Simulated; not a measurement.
Reactions of CH₄BGaO (`[GaH2][CH]1BO1`).

Isolated molecules relaxed with PBE0-D4/def2-TZVP; ΔE leaves out vibrations. CCSD(T)/CBS is the MP2 limit (def2-TZVPP, def2-QZVPP) plus CCSD(T) − MP2 in def2-TZVPP, frozen cores. This one scheme is used for every species. Functionals use def2-TZVPP. B3LYP here is the variant with VWN-RPA as its local correlation; programs differ in this. For Ga outer-core shells are correlated without core-valence functions, which leaves a few kJ/mol of doubt a bond. Scalar relativity is left out up to krypton. Each species was taken in one conformer, which may not be the lowest. Close contacts that the SMILES don't draw, and that count in the energies: Ga···O 2.20 Å in `O[Si](O)(O)[O][GaH2]`.

```csv
reaction,r2SCAN-D4 (kcal/mol),MP2/CBS(def2) (kcal/mol),ωB97X-V (kcal/mol),B3LYP-D4 (kcal/mol),CCSD(T)/CBS(def2) (kcal/mol)
`[GaH2][CH]1BO1` + `O[Si](O)(O)O` → `O[Si](O)(O)[O][GaH2]` + `B1CO1`,-24.6,-23.9,-25.0,-23.3,-23.8
`[GaH2][CH]1BO1` + H₂S → `SC1BO1` + `[GaH3]`,7.8,9.7,7.6,7.8,9.8
`[GaH2][CH]1BO1` + `CCN` → `CC[NH][GaH2]` + `B1CO1`,-15.0,-15.8,-15.0,-15.5,-15.4
`[GaH2][CH]1BO1` + `C=N` → `C=[N][GaH2]` + `B1CO1`,-9.5,-8.2,-8.4,-9.5,-7.7
`[GaH2][CH]1BO1` + `[OH][AlH2]` → `[AlH2][O][GaH2]` + `B1CO1`,-20.9,-20.3,-21.7,-21.4,-20.2
```

Largest T1 diagnostic: 0.017, for `C=[N][GaH2]`.

Wall-clock times of runs on species here: PBE0-D4/def2-TZVP vibrational analysis (13 runs), 2.9 s to 5.7 min each. They ran on 2 to 4 threads of various AMD EPYC, Arm Neoverse and Intel Xeon processors (where recorded), plus one NVIDIA H100 GPU for one of the runs. Some shared hosts and GPUs; development build.
